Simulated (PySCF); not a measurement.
Highest occupied level (eV) of eight compounds of closed-shell metals: PBE beside r2SCAN, computed with PySCF for isolated molecules in the bases named; differences from unrounded values. The eight are the first of their class met in an unordered collection, after screening for sound electronic states; none was chosen by its value. Each molecule has one DFT geometry for both levels.

| molecule | basis | r2SCAN | PBE | difference |
|---|---|---|---|---|
| Mg(SiH3)(OSiH3) (H₆MgOSi₂), SMILES [Mg]([SiH3])[O][SiH3] | def2-TZVP | -6.68 | … | … |
| Be(NMe2)(SeH) (C2H7BeNSe), SMILES C[N](C)[Be][SeH] | def2-TZVP | -5.46 | -5.25 | 0.21 |
| H₆OSi₂Zn, SMILES [SiH3][O][Zn][SiH3] | def2-TZVP | -7.07 | -6.75 | 0.32 |
| Zn(Br)(Me) (CH3BrZn), SMILES [CH3][Zn][Br] | def2-TZVPD | -7.22 | … | … |
| Ga(Me)(OH)2 (CH₅GaO₂), SMILES [CH3][Ga]([OH])[OH] | def2-TZVP | -7.12 | -6.75 | 0.37 |
| Al(Me)(PH2)2 (CH7AlP2), SMILES [CH3][Al]([PH2])[PH2] | def2-TZVP | -6.01 | … | … |
| Ga2(mu-Cl)2(H)4 (Cl2Ga2H4), SMILES [Cl][GaH2].[Cl][GaH2] (of the two monomers; the molecule is their bridged dimer), neutral, multiplicity 1 | def2-TZVP | -7.53 | -7.18 | 0.35 |
| Zn(Me)(OSiH3) (CH6OSiZn), SMILES [CH3][Zn][O][SiH3] | def2-TZVP | -6.96 | -6.63 | 0.33 |

Question: Complete the blanks. (Estimate from the structure and the level; the computed values follow.)

Answer: 
- Mg(SiH3)(OSiH3) (H₆MgOSi₂), SMILES [Mg]([SiH3])[O][SiH3], PBE: -6.53
- Mg(SiH3)(OSiH3) (H₆MgOSi₂), SMILES [Mg]([SiH3])[O][SiH3], difference: 0.15
- Zn(Br)(Me) (CH3BrZn), SMILES [CH3][Zn][Br], PBE: -6.92
- Zn(Br)(Me) (CH3BrZn), SMILES [CH3][Zn][Br], difference: 0.30
- Al(Me)(PH2)2 (CH7AlP2), SMILES [CH3][Al]([PH2])[PH2], PBE: -5.78
- Al(Me)(PH2)2 (CH7AlP2), SMILES [CH3][Al]([PH2])[PH2], difference: 0.23

PBE lies below r2SCAN in 0 and above it in 8 of the eight; the mean signed difference is 0.28 and the largest 0.37 eV.
